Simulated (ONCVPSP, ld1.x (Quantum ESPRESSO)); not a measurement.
## Pseudopotentials across the periodic table

Generated with ld1.x 7.5 (TM, RRKJ, ultrasoft, PAW), atompaw 4.2 or ONCVPSP 4.0.1. The cutoff is in Ry: for ld1.x and atompaw files where the sum of valence levels is converged to 10 mRy in a Bessel basis, for ONCV files where the hardest occupied wave has 1 mHa per electron of residual kinetic energy. The error is the largest all-electron minus pseudo excitation energy over each file’s own test configurations (ionisations up to +4, promotions, holes and added fractions of an electron), all of which were solved. The labels leave out finer settings (local radius, basis sizes, second energies), which also bear on the numbers. Spin-polarised tests are not counted. The rows are a selection from randomly drawn settings: files with unsolved tests, undetermined cutoffs or missed reference levels are left out.

A true bound ghost makes a file unfit for plane-wave use even where its test errors are small: the radial tests pick states by their node count and pass the ghost by.

| element | potential | cutoff (Ry) | largest error (meV) | bound ghosts |
| --- | --- | --- | --- | --- |
| S | ONCV, LDA (Perdew-Zunger), scalar-relativistic, rc 0.90/0.75 (sp), local smoothed, core correction yes, reference 2s2 2p6 3s1.5 3p4.5, qcut 17.7/17.8, projectors 2/2 | 269 | +6.0 | none |
| Cl | ONCV, PBE, scalar-relativistic, rc 1.45/1.05/1.45 (spd), local smoothed, core correction yes, reference 3s2 3p5, qcut 5.8/8.4/7.6, projectors 2/2/2 | 78 | +18 | p |
| Ga | ONCV, PBEsol, scalar-relativistic, rc 1.75/2.00 (sp), local smoothed, core correction yes, reference 4s1 4p2, qcut 3.6/4.2, projectors 2/2 | 16 | -33 | none |
| Ag | ONCV, PBE, scalar-relativistic, rc 1.55/1.05/1.05 (spd), local d, core correction yes, reference 4s2 4p6 4d10, qcut 9/7.4/14.9, projectors 2/1/0 | 228 | +4.1 | none |
| Cd | ONCV, PBE, scalar-relativistic, rc 1.44/1.12/1.12 (spd), local smoothed, core correction yes, reference 4s2 4p6 4d10, qcut 10.4/10.9/9.3, projectors 2/3/2 | 102 | +4.1 | none |
| Xe | ONCV, PBEsol, scalar-relativistic, rc 1.75/2.10/0.90 (spd), local smoothed, core correction no, reference 4d10 5s2 5p6, qcut 3.9/4.1/12, projectors 2/2/1 | 124 | -22 | s, p |
| Re | ONCV, LDA (Perdew-Wang 92), scalar-relativistic, rc 1.60/1.35/1.95 (spd), local smoothed, core correction yes, reference 5s2 5p6 5d5 6s2, qcut 8.1/6.2/7, projectors 2/3/2 | 132 | -14 | none |
| Po | ONCV, BLYP, scalar-relativistic, rc 1.40/1.60/1.30 (spd), local d, core correction yes, reference 5s2 5p6 5d10 6s1 6p5, qcut 7.8/9.5/6.5, projectors 2/2/0 | 122 | -268 | none |
| U | ONCV, PBE, scalar-relativistic, rc 2.50/2.80/3.85/1.55 (spdf), local f, core correction yes, reference 5f3 6s2 6p6 6d1 7s1.75 7p0.25, qcut 6.3/5.1/4.6/12.5, projectors 3/2/3/0 | 99 | +34 | s, p |

Fill in the row for Pd: TM, PBE, non-relativistic, rc 1.05/1.15/1.75 (spd), local s, core correction yes, reference 4s2 4p6 4d10 5s0.

cutoff 140 Ry, largest error +128 meV, bound ghosts: none.

Cost: 10 timed runs behind this took 2.1 to 7.7 s of wall time each (median 3.6 s), on one thread (processor not recorded).
